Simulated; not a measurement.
`C[CH](C)[AlH][Cl]` + NH₃ → `C[CH](C)[AlH][NH2]` + HCl  (ligand exchange at the Al–Cl bond)

Computed with an electronic-structure code on PBE0-D4/def2-TZVP structures; ΔE is electronic, products minus reactants. CCSD(T)/CBS is the MP2 limit (def2-TZVPP, def2-QZVPP) plus CCSD(T) − MP2 in def2-TZVPP, frozen cores. This one scheme is used for every species. Functionals use def2-TZVPP. Each species was taken in one conformer, which may not be the lowest.

`C[CH](C)[AlH][Cl]`:

```xyz
13

C     0.318   -0.492   -1.339
C    -0.202   -0.337    0.088
C     0.930   -0.394    1.115
Al   -1.340    1.234    0.362
Cl   -2.308    2.106   -1.294
H    -0.487   -0.481   -2.077
H     1.007    0.316   -1.603
H     0.868   -1.433   -1.457
H    -0.875   -1.185    0.293
H     0.568   -0.308    2.143
H     1.655    0.412    0.958
H     1.484   -1.337    1.040
H    -1.619    1.898    1.771
```

NH₃:

```xyz
4

N     0.280    0.005   -0.035
H    -0.152   -0.744   -0.562
H     0.023   -0.130    0.936
H    -0.151    0.869   -0.339
```

`C[CH](C)[AlH][NH2]`:

Cartesian coordinates in Å:
```
C 0.106 0.773 -1.309
C -0.703 0.211 -0.143
C -1.462 -1.053 -0.555
Al 0.373 -0.093 1.477
N 2.086 0.353 1.487
H 0.885 0.074 -1.631
H -0.528 0.966 -2.183
H 0.601 1.715 -1.054
H -1.455 0.964 0.140
H -0.777 -1.849 -0.867
H -2.075 -1.453 0.257
H -2.129 -0.860 -1.404
H -0.212 -0.742 2.805
H 2.707 0.228 2.270
H 2.582 0.766 0.713
```

HCl:

```xyz
2

Cl    0.548    0.323    0.063
H    -0.548   -0.323   -0.063
```

Task: Is it downhill or uphill in electronic energy at CCSD(T)/CBS, and by how much? (An estimate is asked.)

Result: the program gave: Uphill: ΔE = +76.3 kJ/mol.

Task: What do these levels give: r2SCAN-D4, B2PLYP, r2SCAN, r2SCANh, CCSD/def2-SVP, HF/CBS(def2)? (Estimate.)

Result: the program gave: r2SCAN-D4 77.0, B2PLYP 75.0, r2SCAN 77.3, r2SCANh 78.2, CCSD/def2-SVP 74.4, HF/CBS(def2) 83.8 kJ/mol.

Largest T1 diagnostic among the species: 0.010.

From PBE to PBE0 (25 % exact exchange), in def2-TZVPP and without D4, ΔE moves by +3.5 kJ/mol. Leaving LDA and LC-ωPBE aside and taking each functional with its dispersion term where it has one, the values, not all of them listed here, spread over 8.6 kJ/mol, from BLYP-D4 to PBE-QIDH. LDA lies −7.8 kJ/mol from PBE without D4.

Wall times of runs on species here (2 to 15 atoms): BLYP-D4/def2-TZVPP single point (4 runs), 0.2 to 7 s each on 2 to 4 threads, plus one NVIDIA H100 GPU for one of the runs; r2SCAN-D4/def2-TZVPP single point (4 runs), 0.6 to 8.1 s each on 2 to 4 threads, plus one NVIDIA H100 GPU for one of the runs; CCSD(T)/def2-TZVPP single point (4 runs), 0.25 s to 3.2 min each on 2 to 4 threads, plus one NVIDIA H100 GPU for one of the runs; PBE0-D4/def2-TZVP vibrational analysis (4 runs), 1.5 s to 3.3 min each on 2 to 4 threads, plus one NVIDIA H100 GPU for one of the runs. The processor was AMD EPYC 7R13 (where recorded). Some hosts and some GPUs were shared, so the times are rough. The program was a development build.
